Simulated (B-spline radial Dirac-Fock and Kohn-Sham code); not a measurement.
**Compton profile of Md⁹⁶⁺**

System: the Md⁹⁶⁺ ion, 1s2 2s2 2p1.

The run's input, task.json:

```json
{"items": [{
  "Z": 101,
  "q": 96,
  "cfg": [[1, 0, 2], [2, 0, 2], [2, 1, 1]],
  "A": 258,
  "rrms": 5.8921,
  "do": ["scatter"],
  "s": [0.0, 0.05, 0.1, 0.15, 0.2, 0.25, 0.3, 0.35, 0.4, 0.45, 0.5, 0.6, 0.7, 0.8, 0.9, 1.0, 1.1, 1.2, 1.4, 1.6, 1.8, 2.0, 2.5, 3.0, 3.5, 4.0, 5.0, 6.0],
  "pz": [0, 0.1, 0.14, 0.2, 0.28, 0.39, 0.56, 0.78, 1.1, 1.6, 2.2, 3.1, 4.3, 6.1, 8.6, 12.0, 17.0, 24.0, 34.0, 48.0, 68.0],
  "hv_scatter": [17479.3, 20000, 30000, 50000, 100000, 200000, 500000, 1000000]
}]}
```

Run with: `python xray_run.py task.json out`

Model: the impulse approximation on Dirac-Fock orbitals of the configuration average with a finite nucleus. Program: a radial B-spline solver. pz is in atomic units of momentum; subshell profiles are per electron, for a selection of subshells; open shells are spread over both j values by their weights.

```csv
pz,J total,J 1s1/2,J 2s1/2,J 2p3/2
0,0.06910,0.00632,0.0222,0.0130
1.6,0.06886,0.00632,0.0220,0.0130
2.2,0.06864,0.00632,0.0219,0.0130
3.1,0.06819,0.00631,0.0217,0.0130
4.3,0.06737,0.00630,0.0213,0.0130
6.1,0.06569,0.00627,0.0205,0.0130
8.6,0.06255,0.00623,0.0190,0.0129
12,0.05713,0.00614,0.0165,0.0127
17,0.04791,0.00596,0.0123,0.0119
24,0.03534,0.00563,0.00715,0.0101
34,0.02227,0.00505,0.00265,0.00681
48,0.01325,0.00414,0.000744,0.00317
68,0.008128,0.00292,0.000551,0.000929
```

J(0) = 0.06910. The 2s1/2 subshell gives the largest part, 64 %.

Mean momentum ⟨p⟩ by subshell (a.u.): 1s1/2 136, 2s1/2 49.8, 2p1/2 63.6, 2p3/2 48.2.

Values without a named source are computed, but for edge energies of neutral atoms, which are taken from tables.
